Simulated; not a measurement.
Spin states of [silanone]+, started from a rough parent molecule geometry. Each multiplicity (2, 4) was relaxed separately from this start (or a copy with other small noise):

```xyz
4

Si     0.0004     0.0329     0.0229
O     -0.2592     1.5280    -0.0242
H     -1.0592    -0.9859    -0.0170
H      1.3181    -0.5751     0.0183
```

Charge 1. Energies are electronic, without zero-point terms. Only these multiplicities were tried. The multiplicity alone is fixed; the spatial state is the one that the search reached.

**Question.** Give the order of the spin states from PBE0/def2-TZVP (unrestricted).

**Answer.** Doublet < quartet. The doublet lies lowest; the quartet follows 81.4 kcal/mol above it.

```json
[
 {"state": "doublet", "ΔE (kcal/mol)": "0.0", "<S²>": "0.76", "point group": "C2v", "bonding": "same bonds", "Hessian": "minimum"},
 {"state": "quartet", "ΔE (kcal/mol)": "81.4", "<S²>": "3.77", "point group": "C1", "bonding": "same bonds", "Hessian": "minimum"}
]
```

- doublet: Bonds (Å): Si1–O2 1.604, Si1–H3 1.475, Si1–H4 1.475; angles (°): O2–Si1–H3 114.9, O2–Si1–H4 114.9, H3–Si1–H4 130.1.
- quartet: Bond lengths (Å): Si1–O2 1.748, Si1–H3 1.583, Si1–H4 1.519; angles (°): O2–Si1–H3 82.4, O2–Si1–H4 102.3, H3–Si1–H4 101.1.
